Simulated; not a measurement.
Reactions of C2H8GaNO (`C[O][Ga]([CH3])[NH2]`).

Gas-phase electronic energies from the program, PBE0-D4/def2-TZVP geometries. CCSD(T)/CBS is the MP2 limit (def2-TZVPP, def2-QZVPP) plus CCSD(T) − MP2 in def2-TZVPP, frozen cores. This one scheme is used for every species, atoms too. DFT in def2-TZVPP. No spin–orbit coupling; open shells (•) take unrestricted orbitals. Spin–orbit coupling would lower the free atoms: a little for C, O; clearly for Ga. def2 core potentials past Kr. For Ga, In outer-core shells are correlated without core-valence functions, so the limit isn't a true one: a few kJ/mol of doubt a bond, and 10 to 20 or more in all where bonds break to atoms. Scalar relativity is left out up to krypton. Each species was taken in one conformer, which may not be the lowest.

```csv
reaction,PBE-D4 (kcal/mol),CCSD(T)/CBS(def2) (kcal/mol)
`C[O][Ga]([CH3])[NH2]` + H₂ → `[CH3][GaH][NH2]` + CH₃OH,8.7,10.0
`C[O][Ga]([CH3])[NH2]` + HCl → `C[O][Ga]([CH3])[Cl]` + NH₃,-20.5,-19.1
`C[O][Ga]([CH3])[NH2]` + HCl → `C[O][Ga]([NH2])[Cl]` + CH₄,-30.1,-30.0
`C[O][Ga]([CH3])[NH2]` + H–F → `C[O][Ga]([CH3])[F]` + NH₃,-13.1,-10.6
`C[O][Ga]([CH3])[NH2]` + NH₃ → `C[O][Ga]([NH2])[NH2]` + CH₄,-7.6,-8.8
`C[O][Ga]([CH3])[NH2]` + `[NH2][GaH][SiH3]` → `C[O][Ga]([NH2])[NH2]` + `[CH3][GaH][SiH3]`,9.3,8.8
`C[O][Ga]([CH3])[NH2]` → 2 C• + Ga• + 8 H• + N• + O•,1128.6,1115.6
`C[O][Ga]([CH3])[NH2]` + `NC[SiH2]N` → `CN[SiH2]CN` + `[CH3][Ga]([NH2])[OH]`,-3.9,-4.3
`C[O][Ga]([CH3])[NH2]` + NH₃ → `[CH3][Ga]([NH2])[NH2]` + CH₃OH,6.3,5.3
`C[O][Ga]([CH3])[NH2]` + `C[NH][InH2]` → `C[N](C)[InH2]` + `[CH3][Ga]([NH2])[OH]`,-7.9,-8.6
```

Largest T1 diagnostic: 0.017, for `C[N](C)[InH2]`.

Wall times of runs on species here (2 to 15 atoms): PBE-D4/def2-TZVPP single point (20 runs), 0.1 to 16 s each on 2 to 4 threads, plus one NVIDIA H100 GPU for one of the runs; PBE0-D4/def2-TZVP vibrational analysis (17 runs), 0.15 s to 8.5 min each on 2 to 4 threads, plus one NVIDIA H100 GPU for 2 of the runs. They ran on various AMD EPYC, Arm Neoverse and Intel Xeon processors (where recorded). Some hosts and some GPUs were shared, and the program was a development build.
